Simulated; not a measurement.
The mean radii <r> (bohr) of the occupied orbitals of an atom or ion are listed with their occupations. All-electron calculation, Dirac Kohn-Sham, PBE, spin-unpolarised, spherical densities, point nucleus. Program: a radial shooting solver on a logarithmic mesh with Libxc functionals.

| orbital | occ. | <r> |
|---|---|---|
| 1s1/2 | 2 | 0.01386 |
| 2s1/2 | 2 | 0.05744 |
| 2p1/2 | 2 | 0.04660 |
| 2p3/2 | 4 | 0.05670 |
| 3s1/2 | 2 | 0.1495 |
| 3p1/2 | 2 | 0.1406 |
| 3p3/2 | 4 | 0.1588 |
| 3d3/2 | 4 | 0.1370 |
| 3d5/2 | 6 | 0.1424 |
| 4s1/2 | 2 | 0.3256 |
| 4p1/2 | 2 | 0.3242 |
| 4p3/2 | 4 | 0.3605 |
| 4d3/2 | 4 | 0.3579 |
| 4d5/2 | 6 | 0.3688 |
| 4f5/2 | 6 | 0.3597 |
| 4f7/2 | 8 | 0.3651 |
| 5s1/2 | 2 | 0.6826 |
| 5p1/2 | 2 | 0.7117 |
| 5p3/2 | 4 | 0.7909 |
| 5d3/2 | 4 | 0.8914 |
| 5d5/2 | 6 | 0.9199 |
| 6s1/2 | 2 | 1.512 |
| 6p1/2 | 2 | 1.697 |
| 6p3/2 | 4 | 1.936 |
| 7s1/2 | 2 | 4.139 |
| 6d3/2 | 0.4 | 3.220 |
| 5f5/2 | 0.857143 | 1.591 |
| 6d5/2 | 0.6 | 3.438 |
| 5f7/2 | 1.14286 | 1.659 |

Name the element and its charge. Open shells, if any, are shared by 2j + 1.

Answer. Z = 91, protactinium, charge 0: Pa in [Rn] 5f2 6d1 7s2. The 1s radius gives Z: for a bare nucleus <r> = (2 gamma + 1)/(2Z) with gamma = sqrt(1 - (Z/c)^2), 0.01371 bohr for Z = 91, and screening makes it slightly larger (0.01386 here). The occupations add up to 91, and the charge is Z minus that.

Time and hardware: the calculation behind this needed 0.24 s (wall time) on one thread (processor not recorded).
